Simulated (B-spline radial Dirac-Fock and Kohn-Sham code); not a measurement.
**The L2-M23M23 Auger spectrum of Db¹²⁺**

System: the Db¹²⁺ ion, configuration [Rn] 5f7 (tabulated as the ground configuration, which this calculation does not bear out).

Model: relaxed Dirac-Fock hole states (ΔSCF) with Breit and QED corrections and a finite nucleus. Program: a radial finite-basis atomic code. The two-hole levels come from diagonalising the Coulomb interaction among the jj configurations; intensities are independent-particle Coulomb rates. Kinetic energies are from the vacuum level. The model has no electron correlation. Open outer shells are spectators and are not coupled to the holes.

```tsv
kinetic energy (eV)	J	leading jj holes (weight)	leading LS term (weight)	intensity (%)
14482.7	0	M2M2 (1.00)	³P0 (0.66)	32.1
16297.5	2	M2M3 (1.00)	¹D2 (0.67)	45.8
16311.5	1	M2M3 (1.00)	³P1 (1.00)	21.3
18079.5	0	M3M3 (1.00)	¹S0 (0.66)	0.4
18108.4	2	M3M3 (1.00)	³P2 (0.67)	0.4
```

The strongest line, by its leading LS label ¹D2, lies at 16297.5 eV. The mean weight of the leading component is 1.00 in jj and 0.73 in LS coupling, so jj labels describe these levels better.
